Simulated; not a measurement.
The numbers below are computed, except where a source is named.
The technetium ion Tc+, 42 electrons, occupied as [Kr] 4d5 5s1. Level of theory: Dirac Kohn-Sham, XLYP, spin-unpolarised, spherical densities, finite nucleus; open shells fill j = l - 1/2 first; Fermi nuclear charge, rms radius 4.4112 fm (a radial shooting solver on a logarithmic mesh with Libxc functionals).

Unscreened Slater integrals over Kohn-Sham orbitals (hartree). Large and small components are both included. Empty in this configuration: 5p1/2.

integral            value
F0(5s1/2,5s1/2)   0.29559
F0(5s1/2,4d5/2)   0.35427
G2(5s1/2,4d5/2)  0.074442
F0(5s1/2,4d3/2)   0.35501
G2(5s1/2,4d3/2)  0.072698
F0(5s1/2,4p3/2)   0.37231
G1(5s1/2,4p3/2)  0.025147
F0(5s1/2,5p1/2)   0.26025
G1(5s1/2,5p1/2)   0.16708
F0(4d5/2,4d5/2)   0.54013
F2(4d5/2,4d5/2)   0.26520
F4(4d5/2,4d5/2)   0.17152
F0(4d5/2,4d3/2)   0.54318
F2(4d5/2,4d3/2)   0.26675
G2(4d5/2,4d3/2)   0.26666
G4(4d5/2,4d3/2)   0.17251
F0(4d5/2,4p3/2)   0.62523
F2(4d5/2,4p3/2)   0.29865
G1(4d5/2,4p3/2)   0.36955
G3(4d5/2,4p3/2)   0.22413
F0(4d5/2,5p1/2)   0.29379
G3(4d5/2,5p1/2)  0.035555
F0(4d3/2,4d3/2)   0.54627
F2(4d3/2,4d3/2)   0.26837
F0(4d3/2,4p3/2)   0.62987
F2(4d3/2,4p3/2)   0.30219
G1(4d3/2,4p3/2)   0.37516
G3(4d3/2,4p3/2)   0.22761
F0(4d3/2,5p1/2)   0.29420
G1(4d3/2,5p1/2)  0.044824
F0(4p3/2,4p3/2)   0.76196
F2(4p3/2,4p3/2)   0.39943
F0(4p3/2,5p1/2)   0.30402
G2(4p3/2,5p1/2)  0.014597
F0(5p1/2,5p1/2)   0.23649

The calculation behind this took 0.14 s on one thread (processor not recorded).
